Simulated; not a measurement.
C2H7NOSi can be A, `C[Si]1(N)CO1`, or B, `CN1C[SiH]1O`.

Calculated with an electronic-structure code (gas phase, PBE0-D4/def2-TZVP geometries, no zero-point term in ΔE). CCSD(T)/CBS adds triple-zeta CCSD(T) − MP2 to the extrapolated MP2 energy (def2 sets, frozen cores). DFT in def2-TZVPP. B3LYP here is the variant with VWN-RPA as its local correlation; programs differ in this. One conformer a species, not always the lowest.

A:

Z-matrix (Å, degrees):
```
C
Si 1 1.850
H 1 1.091 2 109.8
H 1 1.093 2 110.8 3 -119.2
H 1 1.092 2 111.4 3 120.3
N 2 1.694 1 109.6 3 -179.2
C 2 1.800 1 123.9 3 -20.9
O 2 1.652 1 117.9 3 39.2
H 6 1.005 2 122.2 1 -13.5
H 6 1.005 2 123.1 1 -176.8
H 7 1.090 2 122.4 1 -161.7
H 7 1.089 2 123.9 1 2.9
```

B:

```xyz
12

C     1.512   -0.822   -0.243
N     0.232   -0.185   -0.233
C     0.031    1.258    0.085
Si   -1.244    0.024    0.532
O    -2.647   -0.304   -0.238
H     2.094   -0.604    0.664
H     2.107   -0.498   -1.105
H     1.386   -1.905   -0.312
H    -0.014    1.926   -0.777
H     0.672    1.657    0.879
H    -1.481   -0.358    1.937
H    -2.648   -0.191   -1.191
```

Q: Which isomer does CCSD(T)/CBS put lower? Give the gap. (An estimate is asked.)

A: the program gave: A, by 17.5 kcal/mol.

Q: Give E(B) − E(A) in kcal/mol with ωB97M-V, CCSD(T)/def2-TZVPP, MP2/def2-TZVPP, B3LYP-D4, HF/def2-TZVPP, PBE-D4, B3LYP. (Best estimate.)

A: Computed: ωB97M-V 17.8, CCSD(T)/def2-TZVPP 17.0, MP2/def2-TZVPP 16.8, B3LYP-D4 16.9, HF/def2-TZVPP 15.7, PBE-D4 16.7, B3LYP 16.8. None reverses the order clearly.

Q: Does the order hold for the free energy at 298.15 K (harmonic terms from PBE0-D4)? (An estimate is asked.)

A: Computed: Yes: G(B) − G(A) = +17.6 kcal/mol, for one conformer each.

Largest T1 diagnostic: 0.012.

Leaving LDA and LC-ωPBE aside and taking each functional with its dispersion term where it has one, the values, not all of them listed here, spread over 1.9 kcal/mol, from HSE06-D4 to B97M-V. LDA lies −1.7 kcal/mol from PBE without D4. In def2-TZVPP, CCSD(T) changes the Hartree–Fock value by +1.3 kcal/mol (the triples alone add +0.1 kcal/mol) and MP2 changes it by +1.1 kcal/mol.

Wall-clock times of runs on species here (12 atoms): PBE-D4/def2-TZVPP single point (2 runs), 1.4 to 2.6 s each; PBE0-D4/def2-TZVPP single point (2 runs), 1.6 to 3 s each; B3LYP-D4/def2-TZVPP single point (2 runs), 2.5 to 4.7 s each; wB97M-V/def2-TZVPP single point (2 runs), 4.9 to 11 s each; PBE0-D4/def2-TZVP relaxation (2 runs), 19 to 46 s each; PBE0-D4/def2-TZVP vibrational analysis (2 runs), 85 s to 2.7 min each. They ran on 4 threads of Arm Neoverse V1 or Intel Xeon 6985P-C. The hosts were shared with other jobs. The program was a development build.
